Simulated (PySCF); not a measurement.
**Structure revision by computed shifts**

A compound C6H7NO2 gives the data below (simulated from a calculation) and was assigned the structure `CC(=O)C(C#N)C(C)=O`.

¹³C{¹H} NMR (computed): δ 203.0 (CH), 168.9 (C), 57.3 (CH), 32.9 (CH2), 26.1 (CH), 22.0 (C).

¹H NMR (400 MHz, computed): δ 9.71 (d, 1H), 5.28 (br, 1H), 4.70 (br, 1H), 2.92 (m, 1H), 2.59 (m, 1H), 2.52 (m, 1H), 2.16 (m, 1H).

- structure optimised with GFN2-xTB
- NMR shieldings at PBE0/pcSseg-1/GIAO
- code: PySCF 2.14
- no solvent model, one computed conformer, no relativistic terms

Chemical shifts δ = σref − σ; ¹H (31.72 ppm) and ¹³C (186.93 ppm) vs TMS, all at this level.

Q: Compare with the shifts computed for the proposed structure, pairing carbons in order of shift.

A: Structure with atom numbers: `[CH3:1][C:2](=[O:3])[CH:4]([C:5]#[N:6])[C:7]([CH3:8])=[O:9]`; H(Xn) means a hydrogen on atom n.

```
atom  computed for proposal  given list  difference
  C2                  200.6       203.0        -2.4
  C7                  200.6       168.9       +31.7
  C5                  119.4        57.3       +62.1
  C4                   60.0        32.9       +27.1
  C1                   31.6        26.1        +5.5
  C8                   31.6        22.0        +9.6
```

The rms difference is 30.9 ppm and the largest +62.1 ppm at C5 (nitrile carbon). The proposal also would give 4 carbon signals, not 6. The carbon types in order of shift don't match either: C, C, C, CH, CH3, CH3 for the proposal against CH, C, CH, CH2, CH, C in the data. The proposal doesn't fit.

Q: Which isomer fits?

A: `C1[C@]2(C(N)=O)[C@H]1[C@@H]2C=O`.

Carbon types of the structure: 2 × C, 3 × CH, 1 × CH2, leaving 2 H on heteroatoms. δC 203.0: aldehyde carbonyl carbon; the double bond to the heteroatom, with no lone-pair donor beside it, deshields it most. δC 168.9: amide carbonyl carbon; it is a carbonyl in resonance with an O or N lone pair, the region of acids, esters and amides. δH 9.71: hydrogen on an aldehyde carbonyl carbon; deshielded by the polar, anisotropic C=O bond. δH 5.28, 4.70: hydrogen on an amide-type nitrogen; exchangeable, gas-phase position.

Other isomers checked: CC/C(=C/C#N)C(=O)O (rms 43.9 ppm); C=C1C[C@@]1(C=O)C(N)=O (rms 47.4 ppm).

This is the structure that produced the data. Such data don't tell enantiomers apart.

The OH or NH signal is concentration- and solvent-dependent in practice; the value given is the gas-phase one. Rotation about the amide-type C–N bond is slow at room temperature, so the two groups on nitrogen are listed apart. Shifts are as computed. Against solution values, carbons near 30 ppm lie about +3 ppm off and those near 130 ppm about +5 ppm (rms about the fit 2.1 ppm; single classes can miss by 10 ppm). Of 1328 compounds with measured shifts, 309 miss one by over three times the rms of a fit or turn the order of signals round; such compounds aren't used in these exercises. Signals without a measured value on file couldn't be tested in this way; 1H shifts scatter by 0.2 ppm about their fit, and single ones miss by 0.5 ppm. Hydrogen bonding in solution deshields acid and N–H amide carbonyl carbons by as much as 10 ppm beyond these values. Multiplicities follow the n + 1 count of equivalent neighbours, as no J values were calculated; m marks all less simple cases, F and P coupling included.

Run times: 4 timed runs behind this (PBE0/pcSseg-1 NMR shielding; inputs of 16 atoms) took 34 to 53 s of wall time each, on one thread of various Arm Neoverse and Intel Xeon processors (where recorded). Some hosts were shared with other jobs.
